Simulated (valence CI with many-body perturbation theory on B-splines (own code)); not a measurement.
Lv XLVI in three bases

Computed by configuration interaction combined with many-body perturbation theory (CI+MBPT): three valence electrons over a frozen Dirac-Fock core [Xe] 4f14, radial functions for each j: 7 s, 7 p, 8 d, 6 f, 4 g, 1 h, with the one-electron correlation potential Σ1, the two-electron term Σ2, the three-electron term Σ3, Breit, model QED; selected CI, second order for the rest, scaled by the run's own slope (own B-spline code, finite nucleus).

The last digits are not significant, and no measured levels were compared; by estimate large intervals hold to a few tenths of a per cent, small ones and those within an open d or f shell to about a per cent. The list stops below the first excitations out of the core. Only levels of the ground parity were solved; by the run's estimate the other parity begins above the list, which can be wrong where configurations are misplaced. The start configuration was taken from a lighter ion of the sequence.

The reference run has the lowest level (5d3/2^3) J=3/2 and an ionisation energy of 1795.54 eV. Its largest variational space holds 4667 state functions.

Levels are named by their leading jj configuration (3d3/2^4 stands for four electrons in 3d with j = 3/2), which in mixed levels can hold well under half, so a name can repeat and another be missing. Letters in brackets count levels of one name in rising energy.

Changed runs:
A. basis 6 s, 6 p, 5 d, 5 f, 1 g
B. basis 5 s, 5 p, 4 d, 4 f

Excitation energies of the reference run in cm⁻¹, and shifts in cm⁻¹:

| Level | Reference | A | B |
| --- | --- | --- | --- |
| (5d3/2^2 5d5/2) J=5/2 [a] | 383342 | -199 | -653 |
| (5d3/2^2 5d5/2) J=3/2 | 397502 | -175 | -253 |
| (5d3/2^2 5d5/2) J=1/2 | 413336 | -110 | +137 |
| (5d3/2^2 5d5/2) J=9/2 | 413365 | -24 | +364 |
| (5d3/2^2 5d5/2) J=7/2 | 414348 | -51 | +218 |
| (5d3/2^2 5d5/2) J=5/2 [b] | 480262 | +96 | +1064 |
| (5d3/2 5d5/2^2) J=7/2 [a] | 791232 | -222 | -589 |
| (5d3/2 5d5/2^2) J=9/2 | 807192 | -158 | -157 |
| (5d3/2 5d5/2^2) J=3/2 [a] | 817278 | -131 | -169 |
| (5d3/2 5d5/2^2) J=1/2 | 825718 | -97 | +284 |
| (5d3/2 5d5/2^2) J=5/2 [a] | 826117 | -161 | -21 |
| (5d3/2 5d5/2^2) J=11/2 | 833624 | -36 | +666 |
| Ionisation energy (eV) | 1795.54 | -0.05 | -0.15 |

Cost: 3 timed runs behind this took 37 to 46 s of wall time each, on one thread of Arm Neoverse V2. The hosts were shared with other jobs, which can slow a run.
